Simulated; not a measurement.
Values are calculated unless marked as measured or tabulated.
Question: Species: Mc. Configuration: [Rn] 5f14 6d10 7s2 7p3 (a chosen configuration; the ground configuration is not known). Level of theory: Dirac Kohn-Sham, PBE, spin-unpolarised, spherical densities, finite nucleus; open shells fill j = l - 1/2 first; Fermi nuclear charge, rms radius 6.1 fm (estimated from 0.836 A^(1/3) + 0.57 fm) (a radial shooting solver on a logarithmic mesh with Libxc functionals). Some entries of the table are withheld. Estimate them.

orbital  occ.  eigenvalue (eV)  <r^2> (bohr^2)
1s1/2       2        -205890.9       0.0001280
2s1/2       2        -42397.19        0.001805
2p1/2       2        -41455.08        0.001141
2p3/2       4        -28806.68        0.002288
3s1/2       2        -11433.52         0.01203
3p1/2       2        -10942.40             (1)
3p3/2       4        -7869.966             (2)
3d3/2       4        -7072.024         0.01195
3d5/2       6        -6566.184         0.01344
4s1/2       2        -3311.872         0.05408
4p1/2       2        -3064.326         0.05209
4p3/2       4        -2181.205         0.07592
4d3/2       4        -1790.650         0.07169
4d5/2       6        -1652.490         0.07834
4f5/2       6        -1141.072             (3)
4f7/2       8        -1100.065             (4)
5s1/2       2        -883.7131             (5)
5p1/2       2              (6)             (7)
5p3/2       4              (8)             (9)
5d3/2       4        -346.3490          0.3412
5d5/2       6        -310.5996          0.3729
6s1/2       2        -172.3343          0.8333
6p1/2       2        -129.6885          0.9353
5f5/2       6        -112.5493          0.4892
5f7/2       8        -104.6144          0.5124
6p3/2       4         -72.2885           1.447
6d3/2       4         -22.5146           2.323
6d5/2       6         -17.6319           2.691
7s1/2       2         -16.6963           4.909
7p1/2       2             (10)           7.531
7p3/2       1             (11)           17.39

Answer: 
(1) 3p1/2 <r^2> (bohr^2): 0.01041
(2) 3p3/2 <r^2> (bohr^2): 0.01638
(3) 4f5/2 <r^2> (bohr^2): 0.06643
(4) 4f7/2 <r^2> (bohr^2): 0.06932
(5) 5s1/2 <r^2> (bohr^2): 0.2072
(6) 5p1/2 eigenvalue (eV): -770.4264
(7) 5p1/2 <r^2> (bohr^2): 0.2133
(8) 5p3/2 eigenvalue (eV): -512.7762
(9) 5p3/2 <r^2> (bohr^2): 0.3062
(10) 7p1/2 eigenvalue (eV): -7.3595
(11) 7p3/2 eigenvalue (eV): -2.5633

The calculation behind this took 0.25 s on one thread of Intel Xeon Platinum 8488C. The host was shared with other jobs.
